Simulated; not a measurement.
Cn, 112 electrons, occupied as [Hg] 5f14 6p5 6d10 7s2 7d1 (a chosen configuration; the ground configuration is not known). Calculated with a radial shooting solver on a logarithmic mesh with Libxc functionals: scalar-relativistic Kohn-Sham, r2SCAN, spin-polarised, spherical densities, finite nucleus; open shells are filled with parallel spins first (spin-orbit coupling, left out, can overturn this in heavy ions); meta-GGA in the generalised Kohn-Sham scheme; Fermi nuclear charge, rms radius 6.07 fm (estimated from 0.836 A^(1/3) + 0.57 fm).

Normalised radial functions P(r) = r R(r), r in bohr:

r	6p down	6d down
0.002233	0.0204	0.0002
0.003817	0.0441	0.0009
0.006524	0.0901	0.0035
0.01115	0.1639	0.0129
0.01906	0.2337	0.0427
0.03257	0.1718	0.1163
0.05568	-0.1439	0.2137
0.09516	-0.2873	0.1371
0.1639	0.3215	-0.2380
0.2802	0.0480	-0.0920
0.4789	-0.5657	0.4450
0.8186	0.8319	-0.2968
1.399	0.8715	-0.8870
2.391	0.1552	-0.4791
4.087	0.0044	-0.0892
6.985	0.0000	-0.0039
11.94	0.0000	0.0000
20.41	0.0000	0.0000
34.88	0.0000	0.0000

6p down: eigenvalue -71.876 eV, 4 radial nodes at r = 0.0453, 0.128, 0.287, 0.615 bohr, <r> = 1.16 bohr, 90 % of the charge inside 1.66 bohr. 6d down: eigenvalue -16.528 eV, 3 radial nodes at r = 0.118, 0.301, 0.707 bohr, <r> = 1.66 bohr, 90 % of the charge inside 2.49 bohr.

Empty levels of this run are not shown, since the potential may be unsettled where no density lies.

The calculation behind this took 0.94 s on one thread (processor not recorded).
